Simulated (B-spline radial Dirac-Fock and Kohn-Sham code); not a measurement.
**The K-LL Auger spectrum of Es⁴⁺**

System: Es⁴⁺, configuration [Rn] 5f9, inside a Watson sphere of charge -4 and radius 2.4 Å (a model of the Madelung potential; inside it an electron's potential energy is raised by 24.0 eV).

The computed values come from a radial finite-basis atomic code: multi-electron Dirac-Fock with separately optimised hole states, Breit and Lamb-shift corrections added in first order. The two-hole levels come from diagonalising the Coulomb interaction among the jj configurations; intensities are independent-particle Coulomb rates. Kinetic energies are from the vacuum level. The model has no electron correlation. Open outer shells are spectators and are not coupled to the holes. The rates lack the Breit term, which in heavy atoms raises K-L1L1 and K-L1L2. Labels follow the leading weight; the literature often keeps the label of the LS limit.

| kinetic energy (eV) | J | leading jj holes (weight) | leading LS term (weight) | intensity (%) |
| --- | --- | --- | --- | --- |
| 84400.1 | 0 | L1L1 (1.00) | ¹S0 (1.00) | 17.7 |
| 85327.0 | 1 | L1L2 (1.00) | ³P1 (0.65) | 26.1 |
| 85386.4 | 0 | L1L2 (1.00) | ³P0 (1.00) | 5.2 |
| 86136.5 | 0 | L2L2 (1.00) | ³P0 (0.66) | 2.2 |
| 90801.1 | 1 | L1L3 (1.00) | ¹P1 (0.65) | 9.7 |
| 90922.5 | 2 | L1L3 (1.00) | ³P2 (1.00) | 3.2 |
| 91721.0 | 2 | L2L3 (1.00) | ¹D2 (0.67) | 27.8 |
| 91755.3 | 1 | L2L3 (1.00) | ³P1 (1.00) | 0.3 |
| 97190.5 | 0 | L3L3 (1.00) | ¹S0 (0.66) | 0.7 |
| 97262.4 | 2 | L3L3 (1.00) | ³P2 (0.67) | 7.2 |

The strongest line, by its leading LS label ¹D2, lies at 91721.0 eV. The mean weight of the leading component is 1.00 in jj and 0.80 in LS coupling, so jj labels describe these levels better.
